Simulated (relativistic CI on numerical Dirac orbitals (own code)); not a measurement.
Method of calculation: Dirac-Coulomb-Breit CI, separate exchange-only KLI orbitals for each configuration, a model potential for QED, unscaled Slater integrals (own radial code, finite nucleus).

The strongest absorption lines from the ground level of an ion, among the configurations computed and to levels below about 1710 eV (vacuum wavelength in Å, gf): 10.389 (0.78), 16.390 (0.0057), 16.452 (0.006), 20.954 (0.86), 21.285 (1.2), 21.517 (0.33), 22.982 (0.0092), 34.162 (0.015).

Q: Which ion is it?
A. Pb⁶¹⁺
B. Ra⁶⁷⁺
C. Os⁵⁵⁺
D. Ra⁶⁵⁺

A: B. Ra⁶⁷⁺ has 21 electrons and the ground level 3s2.3p6.3d3 2D_3/2; the strongest line goes to 3s2.3p5.3d4 2F°_5/2. The pattern of lines fixes the number of electrons, and along that sequence the line energies rise steadily with the charge (about as its square where n changes within one kind of shell, about linearly where n is kept but much faster in heavy ions where fine structure, which grows about as Z⁴, sets the gap, and irregularly where shells cross), which fixes Z. Configurations outside the model, such as inner-shell arrays, can give stronger lines. At this charge energies of transitions that change n are usually good to better than 1 %, and those within a shell (Δn = 0) to a few per cent.

LS names give the leading component of a level, which can be under half, so a name can repeat, a term be missing and a line seem to break the LS rules.

The calculation behind this took 1.3 s of wall time on one thread of Arm Neoverse V2. The host was shared, so the time is rough.
